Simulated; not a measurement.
Q: Charge is removed step by step from the 6s1/2 level of the thallium ion Tl2+, starting from [Xe] 4f14 5d10 6s1. All-electron calculation, Dirac Kohn-Sham, LDA (Slater exchange, Perdew-Wang correlation), spin-unpolarised, spherical densities, finite nucleus; Fermi nuclear charge, rms radius 5.4759 fm. Program: a radial shooting solver on a logarithmic mesh with Libxc functionals. At the starting occupation the eigenvalue is -25.798 eV. Estimate the energy to remove one whole electron from this level, the eigenvalue at the end, and how far E(n) bends from a straight line.

A: Delta-SCF 30.580 eV; final eigenvalue -35.427 eV; the deviation from the straight line is -1.204 eV at 0.5 electron removed, the largest on the grid computed. Slater's transition state (half an electron removed) gives 30.563 eV. Integrating minus the eigenvalue over the occupation (Janak's theorem) gives 30.580 eV. The mean slope of the eigenvalue, de/dn, is 9.63 eV per electron. Ionisation energy of Tl2+ in the NIST Atomic Spectra Database: 29.852 eV (measured).

Beside tabulated values, note that spin-unpolarised runs miss the spin-polarisation part of the exchange energy of open shells.

Time and hardware: 9 timed runs behind this took 0.15 s of wall time each, on one thread (processor not recorded).
